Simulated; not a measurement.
Gas-phase electronic energies from the program, PBE0-D4/def2-TZVP geometries. CCSD(T)/CBS is the MP2 limit (def2-TZVPP, def2-QZVPP) plus CCSD(T) − MP2 in def2-TZVPP, frozen cores. Functionals use def2-TZVPP. One conformer a species, not always the lowest.

`CC1=CC(C)=[O+][B-](C)(O)O1` + `C[CH2][Al]([OH])[OH]` → `CCB(C)O` + `CC1=CC(C)=[O+][Al-]([OH])([OH])[O]1`  (redistribution)

`CC1=CC(C)=[O+][B-](C)(O)O1`:

```xyz
21

C     1.136   -2.527   -0.606
C     0.491   -1.207   -0.368
C     1.204   -0.015   -0.436
C     0.485    1.176   -0.465
C     1.124    2.476   -0.808
O    -0.769    1.217   -0.244
B    -1.530    0.012    0.391
C    -1.396    0.077    1.974
O    -2.846   -0.011   -0.084
O    -0.762   -1.237   -0.144
H     2.192   -2.430   -0.850
H     1.023   -3.144    0.290
H     0.616   -3.042   -1.416
H     2.265   -0.020   -0.635
H     2.180    2.364   -1.045
H     0.601    2.921   -1.658
H     1.007    3.162    0.034
H    -1.887    0.973    2.362
H    -1.882   -0.788    2.434
H    -0.355    0.093    2.315
H    -2.897   -0.050   -1.041
```

`C[CH2][Al]([OH])[OH]`:

Z-matrix (Å, degrees):
```
C
C 1 1.529
H 1 1.092 2 111.6
H 1 1.092 2 111.6 3 119.1
H 1 1.094 2 111.8 3 -120.5
Al 2 1.949 1 115.5 3 -59.5
H 2 1.098 1 110.2 3 63.1
H 2 1.098 1 110.2 3 177.9
O 6 1.695 2 118.9 1 0.2
O 6 1.700 2 124.3 1 -179.8
H 9 0.956 6 122.3 2 180.0
H 10 0.955 6 124.1 2 0.1
```

`CCB(C)O`:

```xyz
14

C    -0.633   -1.053    1.517
C     0.207    0.020    0.837
B    -0.021    0.224   -0.714
C     0.852    1.217   -1.559
O    -0.982   -0.476   -1.379
H    -1.705   -0.846    1.426
H    -0.420   -1.129    2.586
H    -0.450   -2.043    1.086
H     0.040    0.992    1.320
H     1.275   -0.173    0.999
H     0.391    1.477   -2.513
H     1.816    0.742   -1.783
H     1.089    2.134   -1.014
H    -1.459   -1.086   -0.809
```

`CC1=CC(C)=[O+][Al-]([OH])([OH])[O]1`:

Z-matrix (Å, degrees):
```
C
C 1 1.491
H 1 1.093 2 108.8
H 1 1.092 2 109.1 3 116.3
H 1 1.088 2 112.5 3 -121.6
O 2 1.274 1 115.6 3 -60.2
C 2 1.395 1 120.6 3 120.0
Al 6 1.819 2 127.1 1 174.4
C 7 1.395 2 122.8 1 178.9
H 7 1.080 2 118.6 1 -0.2
O 8 1.703 6 108.8 2 -102.5
O 8 1.819 6 94.8 2 9.2
O 8 1.703 6 112.6 2 126.1
C 9 1.491 7 120.6 2 -178.9
H 11 0.954 8 120.9 6 -128.9
H 13 0.953 8 124.3 6 -52.7
H 14 1.088 9 112.5 7 1.4
H 14 1.093 9 108.8 7 -120.2
H 14 1.093 9 109.1 7 123.5
```

```csv
level,ΔE (kJ/mol)
PBE-D4,-140.8
revPBE-D4,-140.8
PBE-QIDH,-150.5
PBE,-141.9
r2SCAN,-155.6
PBE0,-149.7
MP2/def2-SVP,-147.5
CCSD/def2-TZVPP,-154.2
```

Question: What does CCSD(T)/CBS give? (Estimate.)

Answer: Computed: -153.3 kJ/mol. The listed levels differ from it by 12.5, 12.5, 2.8, 11.4, -2.3, 3.6, 5.8, -0.9 kJ/mol.

Largest T1 diagnostic among the species: 0.016.

Leaving LDA and LC-ωPBE aside and taking each functional with its dispersion term where it has one, the values, not all of them listed here, spread over 26.4 kJ/mol, from BHLYP-D4 to revPBE-D4. LDA lies +10.0 kJ/mol from PBE without D4. At CCSD(T), def2-SVP lies +3.6 kJ/mol from the extrapolated value and def2-TZVPP +5.2 kJ/mol.

CCSD(T)/CBS has its own doubt, a few kJ/mol and more with outer-core shells, so smaller differences from it don't rank the levels.

Wall-clock times of runs on species here (12 to 21 atoms): revPBE-D4/def2-TZVPP single point (4 runs), 2.1 to 7 s each on 4 threads, plus one NVIDIA H100 GPU for 2 of the runs; PBE0-D4/def2-TZVPP single point (4 runs), 2.8 to 6 s each on 4 threads, plus one NVIDIA H100 GPU for 2 of the runs; BHLYP-D4/def2-TZVPP single point (4 runs), 3.1 to 8.5 s each on 4 threads, plus one NVIDIA H100 GPU for 2 of the runs; CCSD(T)/def2-SVP single point (4 runs), 3.5 to 8 s each on 4 threads, plus one NVIDIA H100 GPU for 2 of the runs; PBE0-D4/def2-TZVP relaxation (4 runs), 35 to 63 s each on 4 threads, plus one NVIDIA H100 GPU for 2 of the runs; PBE0-D4/def2-TZVP vibrational analysis (2 runs), 2.7 to 3.1 min each on 4 threads. They ran on various AMD EPYC and Arm Neoverse processors. The hosts and some GPUs were shared with other jobs. The program was a development build.
